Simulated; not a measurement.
Nb₃C₃. The state is a doublet with charge 0. Geometry PBE0-D4/def2-SVP; atoms count from 1.

```csv
atom,x (Å),y (Å),z (Å)
Nb1,2.3767,0.5228,-1.1191
Nb2,0.6817,0.7098,1.1255
Nb3,0.3912,-0.2908,-1.1575
C4,-1.7248,-0.7092,-0.0403
C5,-0.6000,-0.7688,0.8483
C6,-1.1248,0.5363,0.3431
```

In the def2 sets Nb takes a core potential; there is no spin–orbit coupling. The charge 0 doublet is spin-contaminated (final ⟨S²⟩ up to 1.10, 0.75 for a pure state). Another isomer (doublet) lies 2.87 eV lower at PBE0-D4/def2-TZVP; other spin states weren't run for this one.

**Question.** Estimate the Mulliken populations from the PBE0/def2-TZVP orbitals of the program.

**Answer.** 
```tsv
atom	charge (e)	spin (α − β)	d electrons
Nb1	-0.14	1.63	3.91
Nb2	0.43	0.32	3.74
Nb3	0.39	-0.86	3.95
C4	-0.40	0.01	–
C5	-0.14	-0.05	–
C6	-0.14	-0.05	–
```
Mulliken values depend strongly on the basis.

**Question.** Where does the spin sit?

**Answer.** Summed by element: Nb 1.08, C -0.08, of 1 unpaired in all. Largest on single atoms: Nb1 1.63, Nb3 -0.86, Nb2 0.32.

**Question.** And the Mayer bond orders between heavy atoms (over 0.3)?

**Answer.** Nb1–Nb2 1.29 (2.82 Å); Nb1–Nb3 2.78 (2.15 Å); Nb2–Nb3 1.32 (2.51 Å); Nb2–C5 1.23 (1.98 Å); Nb2–C6 1.23 (1.98 Å); Nb3–C4 0.49 (2.43 Å); Nb3–C5 0.41 (2.29 Å); Nb3–C6 0.41 (2.29 Å); C4–C5 1.04 (1.43 Å); C4–C6 1.04 (1.43 Å); C5–C6 0.53 (1.49 Å).
